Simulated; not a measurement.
Cost and result for the atomization energy of CH6O2Si2, SMILES `[SiH3]OC1O[SiH2]1` (11 atoms, 11 bonds).

```csv
atom,x (Å),y (Å),z (Å)
Si1,0.078,1.865,0.072
O2,-0.561,0.636,-0.827
C3,-0.804,-0.608,-0.281
O4,-0.481,-1.681,-1.173
Si5,0.523,-1.790,0.160
H6,-0.846,2.271,1.164
H7,1.363,1.427,0.682
H8,0.288,2.992,-0.864
H9,-1.824,-0.690,0.100
H10,0.320,-2.963,1.039
H11,1.944,-1.458,-0.070
```

Charge 0, multiplicity 1. All single points use the PBE0-D4/def2-TZVP geometry. It is one conformer, not always the lowest. Program: an electronic-structure code. All runs use 4 threads of an Arm Neoverse V2 on a shared host. Times are those of one run each, without the atoms' runs, and a repeat can differ threefold. Electronic energies, without spin–orbit coupling; frozen cores. CCSD(T)/CBS adds CCSD(T) − MP2 in def2-TZVPP to the MP2 limit, and its time is that of the two runs behind it. T1 = 0.015.

CCSD(T)/CBS is a level of theory with its own doubt, some kJ/mol a heavy atom from the limit and from the frozen cores, so smaller differences don't rank the functionals.

```tsv
level	functions	wall time	atomization (kcal/mol)	difference from CCSD(T)/CBS	per bond
LDA (SPW92)/def2-TZVPP	261	1.4 s	1057.2	135.7	12.3
revPBE-D4/def2-TZVPP	261	2.3 s	907.6	-13.9	-1.3
PBE-D4/def2-TZVPP (with forces)	261	2.7 s	930.6	9.1	0.8
PBE0-D4/def2-TZVPP	261	3.2 s	911.2	-10.3	-0.9
BHLYP-D4/def2-TZVPP	261	3.5 s	887.1	-34.4	-3.1
r2SCAN-D4/def2-TZVPP (with forces)	261	5.5 s	922.1	0.6	0.1
CCSD(T)/def2-SVP	108	5.5 s	851.2	-70.3	-6.4
r2SCANh-D4/def2-TZVPP	261	6 s	914.2	-7.3	-0.7
B2PLYP/def2-TZVPP	261	6 s	907.2	-14.3	-1.3
ωB97M-V/def2-TZVPP (with forces)	261	13 s	922.3	0.8	0.1
MP2/def2-QZVPP	491	25 s	927.1	5.6	0.5
CCSD(T)/def2-TZVPP	261	2.9 min	893.5	-28.0	-2.5
CCSD(T)/CBS(def2)	–	3.3 min	921.5	0.0	0.0
```

The D4 term adds +9.3 kcal/mol with B3LYP and +4.9 kcal/mol with PBE0; it sums over pairs of atoms, weighted by their polarisabilities, and B3LYP, whose exchange is more repulsive, gets the larger term. At CCSD(T), def2-SVP lies −70.3 kcal/mol from the extrapolated value and def2-TZVPP −27.9 kcal/mol: correlation converges slowly with the basis, and small sets miss more of it in the bonded molecule than in its fragments. From PBE to PBE0 (25 % exact exchange), in def2-TZVPP and without D4, the atomization energy moves by −18.6 kcal/mol: exact exchange takes away binding that semilocal exchange gives to molecules.

B3LYP here is the variant with VWN-RPA as its local correlation; programs differ in this.
